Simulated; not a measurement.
Consider the ligand exchange at the Si–C bond: `BC[SiH2]F` + `[NH2][AlH2]` → `F[SiH2][NH][AlH2]` + `BC`.

Program: an electronic-structure code. Geometries: PBE0-D4/def2-TZVP. ΔE: electronic, gas phase. CCSD(T)/CBS is the MP2 limit (def2-TZVPP, def2-QZVPP) plus CCSD(T) − MP2 in def2-TZVPP, frozen cores. This one scheme is used for every species. Each species was taken in one conformer, which may not be the lowest.

`BC[SiH2]F`:

Z-matrix (Å, degrees):
```
C
Si 1 1.871
B 1 1.537 2 111.4
H 1 1.096 2 103.5 3 -122.4
H 1 1.096 2 103.5 3 122.4
F 2 1.602 1 107.7 3 -179.6
H 2 1.482 1 111.8 3 -61.9
H 2 1.482 1 111.7 3 62.7
H 3 1.197 1 120.7 2 88.6
H 3 1.197 1 120.7 2 -88.5
```

`[NH2][AlH2]`:

Cartesian coordinates in Å:
```
N 0.057 0.050 0.935
Al -0.051 -0.044 -0.826
H 0.422 -0.677 1.529
H -0.237 0.838 1.489
H 0.462 -1.367 -1.529
H -0.653 1.200 -1.598
```

`F[SiH2][NH][AlH2]`:

Cartesian coordinates in Å:
```
F 1.655 1.656 0.860
Si 0.169 1.323 0.358
N -0.200 -0.336 0.507
Al -0.190 -1.604 -0.756
H -0.727 2.152 1.199
H 0.106 1.687 -1.075
H -0.426 -0.639 1.447
H -0.563 -3.075 -0.313
H 0.177 -1.163 -2.227
```

`BC`:

```xyz
7

B     0.497    0.697    0.200
C    -0.359   -0.520   -0.229
H     1.643    0.560    0.523
H     0.015    1.791    0.283
H     0.201   -1.358   -0.647
H    -0.778   -0.886    0.726
H    -1.219   -0.284   -0.858
```

```tsv
species	HF/def2-QZVPP energy (Eh)
`BC[SiH2]F`	-454.57418
`[NH2][AlH2]`	-298.76514
`F[SiH2][NH][AlH2]`	-687.89503
`BC`	-65.47124
```

(1) Work out ΔE.

Largest T1 diagnostic among the species: 0.012.

## Answers

(1) ΔE = (-687.89503) + (-65.47124) − (-454.57418) − (-298.76514) = -0.02695 Eh = -70.8 kJ/mol. CCSD(T)/CBS gives -59.0 kJ/mol.

In def2-TZVPP, CCSD(T) changes the Hartree–Fock value by +10.5 kJ/mol (the triples alone add +1.3 kJ/mol) and MP2 changes it by +9.9 kJ/mol. From BLYP to BHLYP (50 % exact exchange), in def2-TZVPP and without D4, ΔE moves by −7.3 kJ/mol. Leaving LDA and LC-ωPBE aside and taking each functional with its dispersion term where it has one, the values, not all of them listed here, spread over 14.2 kJ/mol, from BHLYP-D4 to PBE-D4.

Wall times of runs on species here (6 to 10 atoms): PBE-D4/def2-TZVPP single point (4 runs), 1.5 to 2.7 s each; LC-wPBE/def2-TZVPP single point (4 runs), 1.5 to 2.6 s each; BHLYP-D4/def2-TZVPP single point (4 runs), 1.4 to 3.1 s each; MP2/def2-QZVPP single point (2 runs), 17 to 25 s each; CCSD(T)/def2-TZVPP single point (4 runs), 7 to 85 s each; PBE0-D4/def2-TZVP vibrational analysis (4 runs), 38 s to 1.7 min each. They ran on 2 threads of Arm Neoverse V2 (where recorded). Some hosts were shared with other jobs. The program was a development build.
